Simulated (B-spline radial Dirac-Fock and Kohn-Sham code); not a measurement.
## Internal conversion coefficients of Fr at 200 keV

Z = 87 (francium), transition energy 200 keV. Level of theory: a Dirac-Hartree-Slater potential of the neutral atom with a Latter tail (no hole, which puts coefficients of high multipoles low close above an edge), finite nucleus with surface currents; a B-spline atomic structure program. Subshells that would emit electrons below 1 keV are left out.

```tsv
subshell	electron energy (keV)	E2	E3	E4	M1	M3
K	98.86	0.162	0.384	0.953	1.63	16.7
L1	181.36	0.0290	0.226	1.83	0.266	8.14
L2	182.09	0.172	2.65	24.6	0.0309	1.62
L3	184.97	0.0929	1.14	9.49	0.00178	5.27
M1	195.35	0.00741	0.0674	0.593	0.0629	2.23
M2	195.67	0.0454	0.735	7.18	0.00815	0.468
M3	196.34	0.0258	0.324	2.76	0.000476	1.59
M4	196.86	0.000343	0.00789	0.367	1.86e-05	0.0283
M5	197.00	0.000197	0.00871	0.269	1.17e-05	0.0108
total		0.562	5.93	51.9	2.02	37.6
```

Q: For a pure E3 transition, what fraction of decays emits a photon?

A: 1/(1 + α) = 0.144 with the total α = 5.93; the total includes the outer subshells that are not listed.

Values without a named source are computed, but for edge energies of neutral atoms, which are taken from tables.
